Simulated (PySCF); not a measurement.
An unknown shows these calculated signals:

¹H NMR (500 MHz, computed): δ 5.14 (d, 1H), 3.49 (s, 3H), 3.15 (m, 1H), 2.08 (s, 3H), 1.42 (d, 3H).

¹³C{¹H} NMR (computed): δ 114.5 (C), 85.0 (C), 76.9 (CH), 59.4 (CH3), 12.8 (CH3), 5.8 (CH3).

PySCF 2.14.0 with density-fitted response routines calculation with geometry: GFN2-xTB and σ from GIAO-PBE0/pcSseg-1; no solvent model, single conformer, non-relativistic Hamiltonian, one averaged value for each set of equivalent atoms.

Scale: TMS for ¹H (σ = 31.72 ppm), ¹³C (σ = 186.93 ppm) (reference shieldings calculated alike).

**Question.** Which of these does the molecule contain: an ester, a Si–H bond, a non-aromatic C=C double bond, an N-methyl group, a methoxy group, a C≡C triple bond?

**Answer.** 
- An ester: no.
- A Si–H bond: yes (δH 5.14 (d)).
- A non-aromatic C=C double bond: no.
- An N-methyl group: no.
- A methoxy group: yes (δC 59.4; δH 3.49 (s)).
- A C≡C triple bond: yes (δC 114.5, 85.0).

The data belong to `CC#C[Si@@H](Cl)[C@H](C)OC`, C$_{6}$H$_{11}$ClOSi; they needn't prove each group on their own.

Carbon signals by region: 1 in the sp2 and nitrile region (100–160 ppm), 3 at 50–100 ppm, 2 below 50 ppm.

Shifts are as computed. Against solution values, carbons near 30 ppm lie about +3 ppm off and those near 130 ppm about +5 ppm. Of 1211 compounds with measured shifts, 218 miss one by over three times the rms of a fit or turn the order of signals round; such compounds aren't used in these exercises. No couplings were computed; multiplicities are counted from neighbouring protons, with m where these are inequivalent, close in shift, in a saturated or five-membered ring or joined by F or P, and br s for small geminal =CH2 splittings.

Timing: the PBE0/pcSseg-1 NMR shielding run behind this (20 atoms in its input) took 46 s on one thread of Arm Neoverse V1, with a peak memory of 0.93 GiB. The host was shared, so the time is rough.
